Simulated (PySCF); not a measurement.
Compound: Pd(AsH3)2(CO)2, C2H6As2O2Pd (singlet state).
Cartesian coordinates in Å at the PBE0-D3(BJ)/def2-SVP level; atoms count from 1:
```
atom  x, y, z in Å
Pd1   -0.7013    0.0044   -0.4535
As2   -0.4431    0.0001    2.0607
H3     0.2359   -1.1281    2.8196
H4    -1.6764    0.0168    2.9451
H5     0.2723    1.1010    2.8266
As6    1.7136   -0.0032   -1.1794
H7     2.6712   -1.1354   -0.8455
H8     2.6999    1.0932   -0.8112
H9     2.0549    0.0133   -2.6579
C10   -1.4758    1.7054   -1.0025
O11   -1.9400    2.6860   -1.3588
C12   -1.4645   -1.7080   -0.9869
O13   -1.9161   -2.6975   -1.3341
```

The closed-shell ground state was solved at several levels (PySCF, density fitting, gas phase). Atoms past krypton carry effective core potentials; spin–orbit coupling is left out.

```json
{"level": "CAM-B3LYP/def2-SVPD", "basis functions": "244", "total energy (Eh)": "-4829.3292", "HOMO (eV)": "-7.68", "LUMO (eV)": "-0.02", "gap (eV)": "7.66", "dipole (D)": "3.11"}
{"level": "PBE0/pcSseg-1 (def2-TZVP on Pd)", "basis functions": "220", "total energy (Eh)": "-4828.6704", "HOMO (eV)": "-6.47", "LUMO (eV)": "-0.91", "gap (eV)": "5.56", "dipole (D)": "3.32"}
```

(1) What might B3LYP/pcSseg-1 (def2-TZVP on Pd) (220 basis functions) give for the same quantities?

(2) Over all these levels, which gives the widest orbital gap and which the narrowest?

(3) How far do the dipole and the HOMO energy spread over the levels?

Answers

(1) Total energy -4829.6300 Eh, HOMO -6.27 eV, LUMO -1.16 eV, gap 5.11 eV, dipole 3.20 D.

(2) CAM-B3LYP/def2-SVPD (range-separated hybrid) has the widest, 7.66 eV, and B3LYP/pcSseg-1 (def2-TZVP on Pd) (global hybrid, 20 % exact exchange) the narrowest, 5.11 eV. Functional and basis both differ between the two, so the spread mixes both effects.

(3) The dipole runs from 3.11 to 3.32 D (mean 3.21 D) and the HOMO from -7.68 to -6.27 eV.

Wall time of the runs with 13 atoms in the input: B3LYP/pcSseg-1 Pd:def2-TZVP NMR shielding, 26 s; PBE0/pcSseg-1 Pd:def2-TZVP NMR shielding, 38 s; TDDFT CAM-B3LYP/def2-SVPD, 4.3 min. They ran on one thread of AMD EPYC 9B45. The times give a sense of scale, and aren't a controlled comparison. The hosts were shared with other jobs.
